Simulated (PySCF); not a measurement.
Si(F)2(Cl)(vinyl) (C2H3ClF2Si), SMILES C=C[Si](F)(F)Cl. Atoms are numbered in the order given.

```xyz
9

C     -2.5445     0.6301     0.3515
C     -1.4208     0.8428    -0.3476
Si     0.1864     0.1318     0.1837
F     -0.0302    -0.7449     1.5202
F      1.2612     1.2765     0.5490
Cl     1.0363    -1.0582    -1.2506
H     -2.5472     0.0285     1.2663
H     -3.5078     1.0473     0.0391
H     -1.4586     1.4468    -1.2621
```
Charge 0, spin multiplicity 1.

The structure is a stationary point at B3LYP-D3(BJ)/def2-SVP. One conformer was computed; it need not be the lowest.

Two levels are set side by side: PBE/pcSseg-1 (PySCF) and HF/pcSseg-1 (PySCF). GIAO shifts against CFCl3 (¹⁹F), HCl (³⁵Cl), TMS (²⁹Si), TMS (¹H), TMS (¹³C) at the same level; non-relativistic, no solvent, atoms listed together averaged. Without spin–orbit terms, shifts of atoms bonded to Cl or Br come out too high at both levels. Differences are taken from unrounded values.

```json
[
 {"quantity": "δ(¹³C) of C1 (ppm)", "HF": "156.7", "PBE": "150.6", "PBE minus HF": "-6.1"},
 {"quantity": "δ(¹³C) of C2 (ppm)", "HF": "130.6", "PBE": "134.8", "PBE minus HF": "4.1"},
 {"quantity": "δ(²⁹Si) of Si3 (ppm)", "HF": "-38.4", "PBE": "-26.9", "PBE minus HF": "11.4"},
 {"quantity": "δ(³⁵Cl) of Cl6 (ppm)", "HF": "18.3", "PBE": "90.9", "PBE minus HF": "72.6"},
 {"quantity": "δ(¹H) of H7, H8 (ppm)", "HF": "7.03", "PBE": "6.78", "PBE minus HF": "-0.26"},
 {"quantity": "δ(¹H) of H9 (ppm)", "HF": "6.17", "PBE": "6.27", "PBE minus HF": "0.10"}
]
```

Rough cost on one machine, each run with all the roots and properties that it gave: HF against PBE within a factor of 2.
